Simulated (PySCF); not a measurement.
Isomers of C6H8F3N3.

All values: PBE0/pcSseg-1 (PySCF) at GFN2-xTB geometries, gas phase, one conformer each.

Question: Rank by LUMO energy, highest first.
A. `[CH3:1][CH:2]([CH3:3])[n:4]1[n:5][n:6][cH:7][c:8]1[C:9]([F:10])([F:11])[F:12]` with C1–C2–N4–N5 79°
B. `[CH3:1][CH:2]([CH3:3])[n:4]1[n:5][cH:6][c:7]([C:8]([F:9])([F:10])[F:11])[n:12]1` with C1–C2–N4–N5 -119°
C. `[CH3:1][CH2:2][n:3]1[n:4][c:5]([CH3:6])[c:7]([C:8]([F:9])([F:10])[F:11])[n:12]1` with C1–C2–N3–N4 -89°

Answer: C (-0.47 eV), B (-0.62 eV), A (-0.83 eV).

All values together:

```
                SMILES  μ (D)  HOMO (eV)  LUMO (eV)  lowest IAO charge (e)  highest IAO charge (e)  lowest Hirshfeld charge (e)  highest Hirshfeld charge (e)
CCn1nc(C)c(C(F)(F)F)n1   3.18      -7.81      -0.47             -0.441 (C)              +0.805 (C)                   -0.129 (N)                    +0.258 (C)
  CC(C)n1nncc1C(F)(F)F   2.59      -8.01      -0.83             -0.425 (C)              +0.801 (C)                   -0.137 (N)                    +0.261 (C)
  CCn1nnc(C(F)(F)F)c1C   6.40      -7.83      -0.39             -0.438 (C)              +0.804 (C)                   -0.137 (N)                    +0.257 (C)
CC(C)n1ncc(C(F)(F)F)n1   3.36      -8.23      -0.62             -0.427 (C)              +0.808 (C)                   -0.124 (N)                    +0.257 (C)
  CCCn1ncc(C(F)(F)F)n1   3.35      -8.26      -0.69             -0.423 (C)              +0.808 (C)                   -0.122 (N)                    +0.257 (C)
```

Conformers: `[CH3:1][CH2:2][n:3]1[n:4][c:5]([CH3:6])[c:7]([C:8]([F:9])([F:10])[F:11])[n:12]1` with C1–C2–N3–N4 -89°; `[CH3:1][CH:2]([CH3:3])[n:4]1[n:5][n:6][cH:7][c:8]1[C:9]([F:10])([F:11])[F:12]` with C1–C2–N4–N5 79°; `[CH3:1][CH2:2][n:3]1[n:4][n:5][c:6]([C:7]([F:8])([F:9])[F:10])[c:11]1[CH3:12]` with C1–C2–N3–N4 91°; `[CH3:1][CH:2]([CH3:3])[n:4]1[n:5][cH:6][c:7]([C:8]([F:9])([F:10])[F:11])[n:12]1` with C1–C2–N4–N5 -119°; `[CH3:1][CH2:2][CH2:3][n:4]1[n:5][cH:6][c:7]([C:8]([F:9])([F:10])[F:11])[n:12]1` with C1–C2–C3–N4 68°, C2–C3–N4–N5 84°.

Time and hardware: 5 timed runs behind this (PBE0/pcSseg-1 NMR shielding; inputs of 20 atoms) took 52 s to 2.7 min of wall time each (median 2.4 min), on one thread of Arm Neoverse V1 (where recorded). Some hosts were shared with other jobs.
